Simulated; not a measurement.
Results of a calculation; reference values are marked as such.
Initial-state core-level shifts of neutral rutherfordium when its valence configuration changes from [Rn] 5f14 6d2 7s2. Code: a radial shooting solver on a logarithmic mesh with Libxc functionals. Model: Dirac Kohn-Sham, PBE, spin-unpolarised, spherical densities, finite nucleus; open shells are shared between the two j in proportion to 2j + 1; Fermi nuclear charge, rms radius 5.95 fm (estimated from 0.836 A^(1/3) + 0.57 fm). Shifts are changes of the shell-averaged eigenvalues in eV (positive: less bound); the change of the density at the nucleus, which sets a Mossbauer isomer shift, is in e/bohr^3, on a base of 1.719e+07.

| valence | 2s | 3p | 4f | 5s | density at nucleus |
|---|---|---|---|---|---|
| 5f13 6d3 7s2 | -6.437 | -6.892 | -6.848 | -6.626 | +435 |
| 5f14 6d1.5 7s2 7p0.5 | -1.325 | -1.318 | -1.318 | -1.322 | +67 |
| 5f14 6d1 7s2 7p1 | -2.741 | -2.726 | -2.725 | -2.733 | +141 |
| 5f13 6d3 7p2 | -9.796 | -10.249 | -10.209 | -9.987 | -586 |
| 5f14 6d2 7s1 7p1 | -1.720 | -1.717 | -1.719 | -1.719 | -433 |
| 5f14 6d3 7s1 | +0.626 | +0.620 | +0.619 | +0.627 | -504 |
| 5f14 6d4 | +1.062 | +1.052 | +1.052 | +1.067 | -974 |
| 5f14 6d2 7p2 | -3.328 | -3.320 | -3.323 | -3.325 | -927 |
| 5f13 6d4 7p1 | -7.129 | -7.594 | -7.555 | -7.328 | -623 |

Cost: 10 timed runs behind this needed 0.25 to 0.31 s of wall time each (median 0.29 s), on one thread (processor not recorded).
